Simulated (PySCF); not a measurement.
Ti(H)3(SH) (H4STi), SMILES [SH][TiH3], multiplicity 1. Atoms are numbered in the order given.

```xyz
6

Ti    -0.0018    -0.8658     0.0000
H      1.6197    -1.3502     0.0000
H     -0.7961    -1.4392     1.3725
H     -0.7961    -1.4392    -1.3725
S     -0.0785     1.3765     0.0000
H      1.2683     1.2524     0.0000
```
Charge 0, spin multiplicity 1.

Coordinates come from a ωB97X-D3(BJ)/def2-TZVP optimisation. The multiplicity is an assumed one; other spin states were not compared.

Method: PBE/def2-TZVPD run with PySCF.

Mulliken values depend strongly on the basis, most of all with diffuse functions as here. ESP charges are fitted to the potential on shells at 1.4 to 2.0 van der Waals radii. Atomic charges (e):

| atom | meta-Löwdin | ESP fit | IAO | Mulliken |
|---|---|---|---|---|
| Ti1 | 0.91 | 0.76 | (withheld) | -0.06 |
| H2 | -0.24 | -0.22 | (withheld) | 0.06 |
| H3 | -0.23 | -0.21 | (withheld) | 0.06 |
| H4 | -0.23 | -0.21 | (withheld) | 0.06 |
| S5 | -0.34 | -0.26 | (withheld) | -0.38 |
| H6 | 0.12 | 0.14 | (withheld) | 0.26 |

Some entries are withheld; supply them. (The exact figures need the calculation; the answer reports its results.)


- Ti1, IAO: 1.02
- H2, IAO: -0.27
- H3, IAO: -0.27
- H4, IAO: -0.27
- S5, IAO: -0.33
- H6, IAO: 0.12
